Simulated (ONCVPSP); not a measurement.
**PBE ONCV dataset for titanium, scalar-relativistic all-electron reference.**

Ti (Z = 22), optimised norm-conserving Vanderbilt (ONCV), made with ONCVPSP 4.0.1 (PBE, scalar-relativistic). Core [Ne], reference 3s2 3p6 3d3 4s1. Waves: 3s+4s: rc 1.40 bohr, ncon 5, nbas 8, qcut 6.5 1/bohr, 2 projectors; 3p: rc 1.10 bohr, ncon 4, nbas 7, qcut 7 1/bohr, 2 projectors, debl 2.9 Ha; 3d: rc 2.15 bohr, ncon 4, nbas 8, qcut 6.1 1/bohr, 2 projectors, debl 1.9 Ha. Local part: polynomial inside 1.00 bohr (lpopt 3, dvloc0 0 Ha). Core correction: Teter function, fcfact 4.25, rcfact 1.4.

All-electron outer shells of the reference configuration (PBE, scalar-relativistic, ld1.x):

```csv
shell,level (eV),outermost node (bohr),outermost maximum (bohr)
2p,-440.56,–,0.22
3s,-59.32,0.40,0.87
3p,-35.70,0.37,0.90
4s,-3.73,1.26,3.07
3d,-1.92,–,1.02
```

**Question.** Does the generator finish with these settings?

**Answer.** Yes, a potential is produced and its reference levels are reproduced.

**Question.** Estimate the cutoffs (Ha) at which the residual kinetic energy of the hardest occupied pseudo-wave falls to 1 and 0.1 mHa per electron.

**Answer.** 55 Ha and 102 Ha.

**Question.** What does a ghost test show?

**Answer.** No bound ghost flagged; no localised positive-energy state flagged.

Its largest configuration-test error is +54 meV (3s2 3p6 3d2 4s2). 2 of 4 tests not solved or not reliable.

Cost: the ONCVPSP run behind this took 3.2 s (wall time) on one thread (processor not recorded).
